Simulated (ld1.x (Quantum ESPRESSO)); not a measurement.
# Configuration tests for Cr (PAW)

* Element: Cr
* Generator: ld1.x (Quantum ESPRESSO) 7.5
* Type: PAW
* Functional: PBE
* Relativity: scalar-relativistic
* Frozen core: [Ne] 3s2
* Valence charge: 12
* Reference configuration: 3p6 3d5 4s1 4p0
* Partial waves: 4s (bound): rcut 1.75, rcutus 2.45 bohr; 4s channel at 2.45 Ry: rcut 1.75, rcutus 2.45 bohr; 3p (bound): rcut 1.40, rcutus 1.80 bohr; 4p (bound, empty): rcut 1.40, rcutus 1.80 bohr; 3d (bound): rcut 1.65, rcutus 2.00 bohr; 3d channel at 0.6 Ry: rcut 1.65, rcutus 2.00 bohr
* Local potential: all-electron potential smoothed inside 1.45 bohr (lloc = -1)
* Core correction: a·sin(br)/r model core, default radius (ld1.x builds one for every PAW set, though the input has nlcc=.false.)
* Augmentation charge: PSQ, inside the norm-conserving radii

Energies are relative to the spin-unpolarised reference configuration 3p6 3d5 4s1 4p0; without spin polarisation the order of configurations can differ from experiment. Not all tests gave a result: 1 of 7 tests not solved or not reliable. Left out of the table: 3p6 3d3 4s0 4p0 (solver errors, printed error -967 eV).

Its overlap operator is not positive definite in a basis up to 400 Ry (lowest eigenvalue p -0.40), so the file is unfit for use: the generalised eigenproblem breaks down once the basis is large enough, and its test numbers describe a broken file.

```json
{"valence configuration": "3p6 3d5 4s0 4p0", "charge": "+1", "ΔE all-electron (eV)": "6.901", "error AE − PS (meV)": "-0.2"}
{"valence configuration": "3p6 3d4 4s0 4p0", "charge": "+2", "ΔE all-electron (eV)": "22.953", "error AE − PS (meV)": "-3.2"}
{"valence configuration": "3p6 3d4 4s2 4p0", "charge": "0", "ΔE all-electron (eV)": "-0.100", "error AE − PS (meV)": "-0.1"}
{"valence configuration": "3p6 3d5 4s0.5 4p0", "charge": "+0.5", "ΔE all-electron (eV)": "2.707", "error AE − PS (meV)": "-0.3"}
{"valence configuration": "3p6 3d5.5 4s0.5 4p0", "charge": "0", "ΔE all-electron (eV)": "0.726", "error AE − PS (meV)": "-0.2"}
{"valence configuration": "3p6 3d5 4s0 4p1", "charge": "0", "ΔE all-electron (eV)": "3.121", "error AE − PS (meV)": "+0.5"}
```

Levels in the configuration 3p6 3d5 4s0 4p0:

```tsv
level	all-electron (eV)	pseudo (eV)
3p	-52.475	-52.470
3d	-9.875	-9.873
```

Note: ghost state, extra bound levels that the all-electron valence spectrum of the same l lacks: s at -21.8 eV (p not tested). A true bound ghost makes a file unfit for plane-wave use.

The run behind this needed 1.6 s of wall time on one thread (processor not recorded).
